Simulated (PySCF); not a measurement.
Gas-phase reaction: 4 BrF + 2 C2F5 → 4 CF3Br + F2

Method: PySCF energies plus ideal-gas RRHO corrections (1 bar). † marks an energy on the PBE0/def2-TZVP geometry and frequencies; other levels use their own. CCSD(T) freezes the core. 6-31G* has spherical d functions here. Open shells (unrestricted): C2F5 (multiplicity 2); the rest are closed-shell singlets. B3LYP is the form with VWN-RPA correlation. Br: all electrons, no relativistic terms. C2F5: computed as isolated molecules; such fragments, hydroxides, amides, oligomers or adducts are transient or little studied in the gas. CCSD(T) isn't extrapolated to the basis-set limit. The harmonic model lacks anharmonicity and excited electronic states, which grow with temperature; levels with a mode under 35 cm⁻¹ are left out. Internal rotation in C2F5 is treated as a harmonic vibration of one conformer, which makes the entropy rough.

ΔH° and ΔS° at 298 K: B3LYP/6-31G* -597 kJ, -207 J/K; B3LYP/def2-TZVP† -519 kJ, -203 J/K; BLYP/def2-TZVP† -491 kJ, -203 J/K; CCSD(T)/def2-SVP† -634 kJ, -203 J/K.

### Question
With the heat capacities included, give log10 K (1 bar) at 500, 600, 1000, 1200, 2000 K from B3LYP/6-31G*, B3LYP/def2-TZVP†, BLYP/def2-TZVP†, CCSD(T)/def2-SVP†.

### Answer
```tsv
T (K)	B3LYP/6-31G*	B3LYP/def2-TZVP†	BLYP/def2-TZVP†	CCSD(T)/def2-SVP†
500	51.5	43.5	40.6	55.6
600	41.1	34.5	32.1	44.5
1000	20.3	16.4	14.9	22.4
1200	15.1	11.9	10.7	16.9
2000	4.7	2.9	2.1	5.9
```
